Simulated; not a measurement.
The gradient vanishes at this geometry of YH3.

```xyz
4

Y      0.0002     0.0000    -0.2591
H      1.8985     0.0000     0.2841
H     -0.9494     1.6438     0.2841
H     -0.9494    -1.6438     0.2841
```
Charge 0, spin multiplicity 1.

Is this stationary point a minimum or a saddle point for PBE-D3(BJ)/def2-TZVP with def2 ECPs, restricted? Give the evidence from the Hessian.

Minimum. Vibrational wavenumbers (cm⁻¹): 287, 553, 553, 1428, 1428, 1493. The finite-difference Hessian keeps the D3 coordination weights fixed.
